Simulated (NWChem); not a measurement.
```
                SMILES   formula       geometry optimised at
-  -------------------  --------  --------------------------
A  [OH][SnH]([Cl])[Cl]  SnH2OCl2               PBE0/def2-SVP
B          C=C/C=C/C#N     C5H5N  B3LYP/6-31G* (spherical d)
C  C=[CH][Ga]([OH])[F]  C2H4FGaO               PBE0/def2-SVP
D        [SH][Be][NH2]    BeNH3S  B3LYP/6-31G* (spherical d)
```

Question: Rank by dipole moment, lowest first, as NWChem gives it at PBE/def2-SVP; def2 core potentials past Kr. Flexible species stand in one conformer each, which need not be the lowest.

Answer: A (0.91 D), C (1.48 D), D (2.27 D), B (4.37 D)
